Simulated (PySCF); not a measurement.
Heavy-atom effects in Mo(CO)6, C6MoO6

Geometry:
```
atom   x (Å)   y (Å)   z (Å)
 Mo1   0.002   0.001   0.002
  C2  -0.014   0.001   1.982
  O3  -0.033   0.006   3.116
  C4   0.008   0.010  -1.978
  O5   0.007   0.023  -3.112
  C6   1.982   0.003   0.003
  O7   3.117  -0.003  -0.007
  C8  -1.977  -0.014  -0.012
  O9  -3.112  -0.028  -0.024
 C10  -0.006   1.980   0.007
 O11  -0.011   3.115   0.013
 C12   0.014  -1.979   0.003
 O13   0.025  -3.114   0.008
```

Method: GIAO shieldings at PBE0/pcSseg-1 (x2c-TZVPall-2c with s functions decontracted on Mo), IEF-PCM dichloromethane, Gaussian nuclear model, structure from GFN2-xTB; PySCF 2.14 with density-fitted X2C routines. The geometry comes from tight binding, so the shape of the complex may be an artefact.

Equivalent atoms are averaged.

Isotropic shieldings, SFX2C-1e:
| atoms | σ (ppm) |
| --- | --- |
| Mo1 | 1710 |
| O3/O5/O7/O9/O11/O13 | -70.7 |
| C2/C4/C6/C8/C10/C12 | -27.1 |

(1) Give the shieldings of the two-component calculation and the changes.

(2) How much does spin–orbit coupling lower the total energy, and what happens to the HOMO–LUMO gap?

## Answers

(1) 
| atoms | place against the nearest atom past Zn | spin change | σ, full (ppm) |
| --- | --- | --- | --- |
| Mo1 | itself | +455 | 2166 |
| O3/O5/O7/O9/O11/O13 | 2 bonds away | +0.6 | -70.1 |
| C2/C4/C6/C8/C10/C12 | bonded | +4.3 | -22.8 |

Spin change: spin–orbit X2C less spin-free X2C; at a heavy nucleus it also holds the spin-dependent field terms, which shield all compounds of the element alike (a few ppm at F already). At C2/C4/C6/C8/C10/C12 (bonded): shielded by 4.3 ppm, so its chemical shift falls against a spin-free estimate.

(2) With screened-nuclear spin–orbit coupling the energy falls by 7.2 eV, nearly all of it in the cores of the heavy atoms; the gap goes from 5.77 to 5.71 eV.

Time and hardware: of two timed runs behind this (inputs of 13 atoms), the shorter took 5.1 min of wall time and the longer 15 min, on one thread of Arm Neoverse N1. The hosts were shared, so the times are rough.
